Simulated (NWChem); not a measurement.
System: C2H5N3Si; SMILES N#C/C=N/[SiH2]N

NWChem input:

```
start job
memory heap 200 mb stack 900 mb global 1100 mb
geometry units angstroms noautoz
  N     -0.250456     3.607560    -0.136229
  C      0.045815     2.486264    -0.213380
  C      0.444064     1.094221    -0.345072
  N     -0.048786     0.193591     0.401308
  Si     0.402178    -1.519433     0.266836
  N     -0.933465    -2.567034    -0.009018
  H      1.191248     0.923686    -1.137504
  H      1.349451    -1.691969    -0.871988
  H      1.016273    -1.848618     1.572879
  H     -1.328761    -2.650646    -0.937832
  H     -1.648668    -2.678147     0.700117
end
basis spherical
  * library def2-tzvp
end
dft
  xc xcamb88 1.00 lyp 0.81 vwn_5 0.19 hfexch 1.00
  cam 0.33 cam_alpha 0.19 cam_beta 0.46
  iterations 150
  semidirect filesize 400000000
  mulliken
end
task dft energy
```

NWChem printed, in part:

```
             Northwest Computational Chemistry Package (NWChem) 7.3.0
             --------------------------------------------------------

 C1  symmetry detected

                             Geometry "geometry" -> ""
                             -------------------------

 Output coordinates in angstroms (scale by  1.889725989 to convert to a.u.)

  No.       Tag          Charge          X              Y              Z
 ---- ---------------- ---------- -------------- -------------- --------------
    1 N                    7.0000    -0.38513103     3.58096954     0.11315742
    2 C                    6.0000    -0.06228226     2.47926628    -0.06864494
    3 C                    6.0000     0.36564442     1.11511659    -0.33265846
    4 N                    7.0000    -0.03098231     0.14818140     0.38764855
    5 Si                  14.0000     0.45912038    -1.53384274     0.09354546
    6 N                    7.0000    -0.86263034    -2.60905036    -0.13971218
    7 H                    1.0000     1.04457213     1.02666040    -1.19668812
    8 H                    1.0000     1.30661287    -1.59332861    -1.13211062
    9 H                    1.0000     1.19645770    -1.92806782     1.31507892
   10 H                    1.0000    -1.33591596    -2.64391863    -1.03454751
   11 H                    1.0000    -1.50837914    -2.79454835     0.61879482

 Effective nuclear repulsion energy (a.u.)     247.1880073257

                                 NWChem DFT Module
                                 -----------------

 Summary of "ao basis" -> "ao basis" (spherical)
 ------------------------------------------------------------------------------
       Tag                 Description            Shells   Functions and Types
 ---------------- ------------------------------  ------  ---------------------
 N                         def2-tzvp                11       31   5s3p2d1f
 C                         def2-tzvp                11       31   5s3p2d1f
 Si                        def2-tzvp                13       37   5s5p2d1f
 H                         def2-tzvp                 4        6   3s1p

            General Information
            -------------------
          SCF calculation type: DFT
          Wavefunction type:  closed shell.
          No. of atoms     :    11
          No. of electrons :    52
           Alpha electrons :    26
            Beta electrons :    26
          Charge           :     0
          Spin multiplicity:     1
          Use of symmetry is: off; symmetry adaption is: off
          Maximum number of iterations: 150
          AO basis - number of functions:   222
                     number of shells:    88
          Convergence on energy requested:  1.00D-06
          Convergence on density requested:  1.00D-05
          Convergence on gradient requested:  5.00D-04

              XC Information
              --------------
                     Hartree-Fock (Exact) Exchange  1.000
                   CAM-Becke88 Exchange Functional  1.000
                      VWN V Correlation Functional  0.190 local
              Lee-Yang-Parr Correlation Functional  0.810

           Range-Separation Parameters
           ---------------------------
           Alpha           :  0.19
           Beta            :  0.46
           Gamma           :  0.33
           Short-Range HF  :     F

             Grid Information
             ----------------
          Grid used for XC integration:  medium
          Radial quadrature: Mura-Knowles
          Angular quadrature: Lebedev.
          Tag              B.-S. Rad. Rad. Pts. Rad. Cut. Ang. Pts.
          ---              ---------- --------- --------- ---------
          N                   0.65       49          15.0       434
          C                   0.70       49          13.0       434
          Si                  1.10       88          12.0       590
          H                   0.35       45          14.0       434
          Grid pruning is: on
          Number of quadrature shells:   558
          Spatial weights used:  Erf1

      Superposition of Atomic Density Guess
      -------------------------------------

 Sum of atomic energies:        -529.61176835

      Non-variational initial energy
      ------------------------------

 Total energy =    -532.395747
 1-e energy   =   -1215.965179
 2-e energy   =     436.381425
 HOMO         =      -0.311292
 LUMO         =      -0.094784

     ---------------------------------------------
      Total Density - Mulliken Population Analysis
     ---------------------------------------------

    Atom       Charge   Shell Charges
 -----------   ------   -------------------------------------------------------
    1 N    7     7.61   0.82  1.15  0.63  0.93  0.26  1.47  1.60  0.69  0.01  0.03  0.00
    2 C    6     5.60   0.86  1.12  0.59  0.56  0.10  1.04  1.01  0.25  0.03  0.03  0.02
    3 C    6     5.55   0.86  1.12  0.54  0.59  0.09  1.02  0.98  0.26  0.03  0.07  0.01
    4 N    7     7.69   0.82  1.15  0.59  0.89  0.21  1.54  1.81  0.64  0.01  0.03  0.00
    5 Si  14    13.29   2.00  0.59  1.39  0.83  0.40  4.11  1.73  0.50  1.06  0.33  0.16  0.15  0.04
    6 N    7     7.93   0.82  1.16  0.57  0.81  0.17  1.63  1.93  0.83  0.00  0.01  0.00
    7 H    1     0.87   0.24  0.45  0.16  0.02
    8 H    1     1.06   0.23  0.54  0.28  0.01
    9 H    1     1.05   0.23  0.55  0.27  0.01
   10 H    1     0.67   0.22  0.34  0.08  0.04
   11 H    1     0.67   0.22  0.34  0.08  0.04

   convergence    iter        energy       DeltaE   RMS-Dens  Diis-err
 ---------------- ----- ----------------- --------- --------- ---------
 d= 0,ls=0.0,diis     1   -532.8095033764 -7.80D+02  6.24D-03  1.67D+00
 d= 0,ls=0.0,diis     2   -532.6842335627  1.25D-01  3.59D-03  2.75D+00
 d= 0,ls=0.0,diis     3   -532.9535238819 -2.69D-01  1.06D-03  1.57D-01
 d= 0,ls=0.0,diis     4   -532.9666421032 -1.31D-02  3.96D-04  2.88D-02
 d= 0,ls=0.0,diis     5   -532.9693731330 -2.73D-03  1.22D-04  1.47D-03
  Resetting Diis
 d= 0,ls=0.0,diis     6   -532.9695135251 -1.40D-04  4.38D-05  2.09D-04
 d= 0,ls=0.0,diis     7   -532.9695359938 -2.25D-05  2.47D-05  2.32D-05
 d= 0,ls=0.0,diis     8   -532.9695347873  1.21D-06  1.26D-05  3.81D-05
 d= 0,ls=0.0,diis     9   -532.9695386325 -3.85D-06  3.21D-06  9.68D-07
 d= 0,ls=0.0,diis    10   -532.9695387295 -9.69D-08  1.93D-06  1.34D-07

         Total DFT energy =     -532.969538729461
      One electron energy =    -1220.405895095097
           Coulomb energy =      494.477890252335
    Exchange-Corr. energy =      -54.229541212382
 Nuclear repulsion energy =      247.188007325683

 Numeric. integr. density =       51.999997923404

                       DFT Final Molecular Orbital Analysis
                       ------------------------------------

 Vector   24  Occ=2.000000D+00  E=-3.928389D-01
              MO Center=  1.1D-01,  1.0D+00,  2.2D-01, r^2= 5.6D+00
   Bfn.  Coefficient  Atom+Function         Bfn.  Coefficient  Atom+Function
  ----- ------------  ---------------      ----- ------------  ---------------
     6      0.195944   1 N  px               99     -0.174570   4 N  px
     9      0.155372   1 N  px              102     -0.150179   4 N  px
    37      0.137243   2 C  px              101     -0.135169   4 N  pz
   206      0.134210   9 H  s                 8      0.130679   1 N  pz
    68     -0.125355   3 C  px              104     -0.112176   4 N  pz

 Vector   25  Occ=2.000000D+00  E=-3.596504D-01
              MO Center= -4.2D-01, -1.5D+00, -2.5D-03, r^2= 3.8D+00
   Bfn.  Coefficient  Atom+Function         Bfn.  Coefficient  Atom+Function
  ----- ------------  ---------------      ----- ------------  ---------------
   168      0.287585   6 N  py              171      0.245233   6 N  py
   174      0.233132   6 N  py               98     -0.181066   4 N  s
    99      0.170273   4 N  px              101     -0.149818   4 N  pz
   167     -0.139835   6 N  px               97     -0.133893   4 N  s
   102      0.134176   4 N  px              170     -0.119673   6 N  px

 Vector   26  Occ=2.000000D+00  E=-3.447753D-01
              MO Center= -1.5D-01, -7.0D-01,  6.1D-02, r^2= 3.9D+00
   Bfn.  Coefficient  Atom+Function         Bfn.  Coefficient  Atom+Function
  ----- ------------  ---------------      ----- ------------  ---------------
   101      0.220323   4 N  pz              168      0.209617   6 N  py
   104      0.184453   4 N  pz              171      0.179054   6 N  py
   174      0.179476   6 N  py               99     -0.162414   4 N  px
   100      0.160046   4 N  py              107      0.152312   4 N  pz
   102     -0.137597   4 N  px              103      0.138254   4 N  py

 Vector   27  Occ=0.000000D+00  E=-4.674617D-02
              MO Center=  9.8D-02,  1.1D+00, -9.8D-04, r^2= 3.6D+00
   Bfn.  Coefficient  Atom+Function         Bfn.  Coefficient  Atom+Function
  ----- ------------  ---------------      ----- ------------  ---------------
    74      0.282770   3 C  px              105     -0.269714   4 N  px
    76      0.233536   3 C  pz               68      0.208590   3 C  px
    99     -0.206968   4 N  px               71      0.198020   3 C  px
   107     -0.188056   4 N  pz              102     -0.170457   4 N  px
    12     -0.168063   1 N  px              101     -0.163651   4 N  pz

 Vector   28  Occ=0.000000D+00  E= 4.312224D-02
              MO Center= -4.5D-01, -2.0D+00, -1.4D-01, r^2= 6.7D+00
   Bfn.  Coefficient  Atom+Function         Bfn.  Coefficient  Atom+Function
  ----- ------------  ---------------      ----- ------------  ---------------
   166      1.970320   6 N  s               142      0.997857   5 Si px
   213     -0.795719  10 H  s               219     -0.639148  11 H  s
   143      0.523493   5 Si py               75      0.377207   3 C  py
   201     -0.364885   8 H  s                44      0.261401   2 C  py
   207     -0.260437   9 H  s                36     -0.250989   2 C  s

[...]
```

Level: CAM-B3LYP/def2-TZVP. All runs use the structure optimised with B3LYP/6-31G* (spherical d).
